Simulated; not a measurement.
```yaml
crystal:
  periodic: [false, false, false]
  atoms:
    - {symbol: N, position_ang: [-1.064519, 1.987477, 1.366040]}
    - {symbol: Sc, position_ang: [-0.308805, 0.121934, 0.960204]}
    - {symbol: N, position_ang: [0.023832, -1.357543, 2.175491]}
    - {symbol: O, position_ang: [0.401502, -0.051273, -1.021591]}
    - {symbol: Si, position_ang: [0.415118, -0.279192, -2.705930]}
    - {symbol: H, position_ang: [-1.304939, 1.999079, 2.399623]}
    - {symbol: H, position_ang: [-1.344129, 2.509549, 0.864037]}
    - {symbol: H, position_ang: [-0.098064, -1.728043, 3.064428]}
    - {symbol: H, position_ang: [0.434722, -2.273642, 2.158610]}
    - {symbol: H, position_ang: [1.546057, 0.549039, -3.109738]}
    - {symbol: H, position_ang: [1.275202, -1.296513, -2.858629]}
    - {symbol: H, position_ang: [-0.474705, -0.453283, -3.248754]}
basis:
  gaussian: {orbitals: def2-TZVP}
total_charge: 3
magnetization: {spin_polarized: true, initial_magnetization: 1}
hamiltonian: {xc: {name: HSE06}, dispersion: d3bjatm}
scf: {lower_state_search: full}
output: {forces: true}
```

```sh
$ dft run in.yaml --threads 4 --pin off --events-out ev --progress --plain --max-ram 11315MiB
```

Shortened log:

```
Functional definition: HSE06
1590 factors; their error is unknown
121 factors; integrals over basis functions are off by at most 4.7e-7 eV
mean field evaluation 1: about -33570.9372 eV, gradient 1.4e2 eV
mean field evaluation 2: about -32438.1162 eV, gradient 3.3e2 eV
mean field evaluation 4: about -33631.9039 eV, gradient 6.6e1 eV
mean field evaluation 8: about -33654.1696 eV, gradient 3.4e1 eV
mean field evaluation 16: about -33662.8901 eV, gradient 1.1e-1 eV
mean field evaluation 64: about -33662.8901 eV, gradient 8.0e-2 eV
mean field evaluation 256: about -33663.0158 eV, gradient 5.1e-2 eV
mean field evaluation 288: about -33663.0148 eV, gradient 4.1e-4 eV
mean field -33663.01584667 eV, -1237.0930147536 hartree, gradient 2.6e-5 eV, S^2 1.764408; 13 other end points of the search recorded, 0 dependent functions left out
reference -33663.01590370 eV, -1237.0930168492 hartree; 31, 30 occupied and 186, 187 virtual orbitals, 1590 factors
Total energy: -33663.18483115 eV, -1237.0992248184 hartree
Atom 0 at    -1.064519     1.987477     1.366040 Å, force     8.202169   -16.936151    17.141214 eV/Å
Atom 1 at    -0.308805     0.121934     0.960204 Å, force     1.532658     0.887984    -6.087346 eV/Å
Atom 2 at     0.023832    -1.357543     2.175491 Å, force     0.702945    -1.935384     0.586439 eV/Å
Atom 3 at     0.401502    -0.051273    -1.021591 Å, force    -1.620770     0.003081     1.094025 eV/Å
Atom 4 at     0.415118    -0.279192    -2.705930 Å, force    13.870233     5.626383    13.671156 eV/Å
Atom 5 at    -1.304939     1.999079     2.399623 Å, force    -0.180893     1.398195    -1.178211 eV/Å
Atom 6 at    -1.344129     2.509549     0.864037 Å, force    -9.016594    17.331657   -15.069529 eV/Å
Atom 7 at    -0.098064    -1.728043     3.064428 Å, force    -1.929389     1.006347     4.733121 eV/Å
Atom 8 at     0.434722    -2.273642     2.158610 Å, force     1.824235    -1.917303    -2.865649 eV/Å
Atom 9 at     1.546057     0.549039    -3.109738 Å, force     1.519413     0.906380    -0.645826 eV/Å
Atom 10 at     1.275202    -1.296513    -2.858629 Å, force     3.658295    -3.412266    -0.569066 eV/Å
Atom 11 at    -0.474705    -0.453283    -3.248754 Å, force   -18.562304    -2.958925   -10.810330 eV/Å
Dipole moment:    -0.360641    -0.130215     1.226063 e Å
```

Question: What is wrong with this run?

Answer: The charge is far from anything that the molecule holds. The run converged. The result belongs to that input, not to the molecule as meant.

HSE06 is defined as in plane-wave codes.
